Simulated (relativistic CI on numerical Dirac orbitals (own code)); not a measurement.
**One change at a time: Rn⁴⁸⁺**

Base calculation: Dirac-Coulomb-Breit CI, orbitals from a KLI potential per configuration, a model potential for QED, unscaled Slater integrals.

CI space (outside the closed core [Ar] 3d10): 4s²4p⁶4d², 4s²4p⁶4d4f, 4s²4p⁵4d³, 4s²4p⁵4d²4f, 4s4p⁶4d³, 4s4p⁶4d²4f, 4s²4p⁶4d5s, 4s²4p⁶4f5s, 4s²4p⁶4d5p, 4s²4p⁶4d5d, 4p⁶4d³4f, 4s²4p⁵4d²5s, 4s²4p⁶4d5f, 4s4p⁶4d4f5s, 4s²4p⁶4d5g, 4s²4p⁶5s5p, 4s²4p⁵4d²5d, 4s4p⁶4d²5s, 4s²4p⁶4d6s, 4s²4p⁶4d6d, 4s²4p⁶4f², 4s²4p⁵4f³, 4s4p⁶4f³, 4p⁶4d⁴, 4p⁵4d⁵, 4p⁵4d⁴4f, 4s²4p⁶4f5p, 4s²4p⁵4f²5p, 4s4p⁶4f²5p, 4s²4p⁶5s², 4s²4p⁵4f5s², 4s4p⁶4f5s², 4s²4p⁶5p², 4s²4p⁵4f5p², 4s4p⁶4f5p², 4p⁶4d³5s, 4p⁵4d⁴5s, 4p⁵4d³4f5s, 4s4p⁶4d5s², 4s4p⁵4d4f5s², 4p⁶4d4f5s². Double excitations out of closed p, d and f shells are left out; levels of such configurations are missing from the list, as are those of other unlisted configurations, and high levels can miss mixing partners. These lack a partner that the ground configuration has and come out too high: 4s²4p⁵4d²5s, 4s²4p⁵4d²5d, 4s4p⁶4d²5s.

The lowest level and the first level of each name with at least 55 % of one term (blank where a level has no safe partner in the second run):

```json
{"Level": "4s²4p⁶4d² ³F2", "Base (cm⁻¹)": "0", "Shift (cm⁻¹)": "0"}
{"Level": "4s²4p⁶4d² ³P0", "Base (cm⁻¹)": "90678", "Shift (cm⁻¹)": "-942"}
{"Level": "4s²4p⁶4d² ³F3", "Base (cm⁻¹)": "325123", "Shift (cm⁻¹)": "+6554"}
{"Level": "4s²4p⁶4d² ³P1", "Base (cm⁻¹)": "380100", "Shift (cm⁻¹)": "+5381"}
{"Level": "4s²4p⁶4d² ¹G4", "Base (cm⁻¹)": "380763", "Shift (cm⁻¹)": "+7651"}
{"Level": "4s²4p⁶4d² ³F4", "Base (cm⁻¹)": "682985", "Shift (cm⁻¹)": "+13290"}
{"Level": "4s²4p⁶4d² ¹S0", "Base (cm⁻¹)": "814607", "Shift (cm⁻¹)": "+11022"}
{"Level": "4s²4p⁶4d4f ³H°4", "Base (cm⁻¹)": "2285120", "Shift (cm⁻¹)": "+12141"}
{"Level": "4s²4p⁵4d³ ³P°1", "Base (cm⁻¹)": "2333410", "Shift (cm⁻¹)": "+17975"}
{"Level": "4s²4p⁵4d³ ³I°7", "Base (cm⁻¹)": "2340088", "Shift (cm⁻¹)": "+22377"}
```

At this charge energies of transitions that change n are usually good to better than 1 %, and those within a shell (Δn = 0) to a few per cent.

Question: One thing was changed in a second run, which moved the levels as shown. Which?
A. configuration mixing switched off
B. Breit term removed
C. QED terms removed
D. non-relativistic limit

Answer: B. Breit term removed. The Breit term mainly narrows fine-structure intervals, so removing it widens them.

LS names give the leading component of a level, which can be under half, so a name can repeat, a term be missing and a line seem to break the LS rules.

Of two timed runs behind this, the shorter took 8.4 s of wall time and the longer 10 s, on one thread of Intel Xeon 6975P-C (Granite Rapids). The hosts were shared, so the times are rough.
